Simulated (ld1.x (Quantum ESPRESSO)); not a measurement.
## Logarithmic derivatives: Ho, TM

Ho (Z = 67), norm-conserving Troullier–Martins (Kleinman–Bylander form), made with ld1.x (Quantum ESPRESSO) 7.5 (PBE, scalar-relativistic). Core [Kr] 4d10, reference 4f11 5s2 5p6 5d0 6s2 6p0. Waves: 5s (bound): rc 1.35 bohr; 5p (bound): rc 2.25 bohr; 5d (bound, empty): rc 3.54 bohr; 4f (bound): rc 1.35 bohr. Local part: all-electron potential smoothed inside 2.20 bohr (lloc = -2). Core correction: Bessel-smoothed model core, default radius (core density twice the valence density).

Occupied shells without a wave of their own: 6s. They enter only through the test configuration that unscreens the potential, and ld1.x also counts them in the model core charge.

The phase is arctan(r·u′/u) with u = r·R(r), unwrapped; energies in Ry, scanned from -6 to 5 Ry. A pole is an energy at which the radial function vanishes at the test radius. The pseudo phase is shifted by a multiple of π to meet the all-electron one at the reference energy, and phase errors are pseudo minus all-electron; the curves can meet again beyond the range given. Levels narrower than the energy grid can be missing from the lists of poles. n/a: not evaluated, since a narrow level or a reset projector energy made the automatic matching unsafe.

```
channel  radius (bohr)  reference energy (Ry)  poles, all-electron  poles, pseudo  unbroken range about the reference energy with phases within 0.05 rad  phase error 1 Ry above the reference energy (rad)
      s           3.86                  -3.70           0.57, 4.58     0.46, 3.12                                                             below -0.5                                             -0.000
      p           3.86                  -1.90          -1.88, 1.37    -1.88, 1.37                                                              below 3.0                                             +0.000
      d           3.86                  -0.08           0.22, 2.92     0.22, 3.11                                                              below 1.0                                             +0.029
      f           3.86                  -0.23                 2.07           2.22                                                                    n/a                                                n/a
```

ld1.x takes every shell without a wave as core, so the model core holds the 6s electrons as well and exchange and correlation see them twice. This cancels in the reference configuration, but the file is broken for other ones, and its errors say nothing about a proper core correction.

Phases in the p channel:

```
E (Ry)  all-electron  pseudo
 -6.00         1.462   1.462
 -5.74         1.459   1.459
 -5.48         1.456   1.456
 -5.22         1.453   1.453
 -4.96         1.450   1.450
 -4.70         1.446   1.446
 -4.44         1.442   1.442
 -4.18         1.438   1.438
 -3.92         1.433   1.433
 -3.66         1.428   1.428
 -3.40         1.422   1.422
 -3.14         1.414   1.414
 -2.88         1.406   1.406
 -2.62         1.395   1.395
 -2.36         1.381   1.381
 -2.10         1.353   1.353
 -1.84        -1.706  -1.706
 -1.58        -1.779  -1.779
 -1.32        -1.811  -1.811
 -1.06        -1.848  -1.847
 -0.80        -1.900  -1.900
 -0.54        -1.987  -1.987
 -0.28        -2.161  -2.161
 -0.02        -2.639  -2.639
  0.24        -3.738  -3.740
  0.50        -4.324  -4.325
  0.76        -4.529  -4.530
  1.02        -4.630  -4.631
  1.28        -4.694  -4.695
  1.54        -4.743  -4.744
  1.80        -4.786  -4.788
  2.06        -4.831  -4.834
  2.32        -4.886  -4.891
  2.58        -4.968  -4.978
  2.84        -5.123  -5.149
  3.10        -5.552  -5.656
  3.36        -6.748  -6.901
  3.62        -7.390  -7.439
  3.88        -7.590  -7.613
  4.14        -7.682  -7.697
  4.40        -7.736  -7.747
  4.66        -7.773  -7.782
  4.92        -7.800  -7.808
```

Timing: the run behind this took 4.6 s on one thread (processor not recorded).
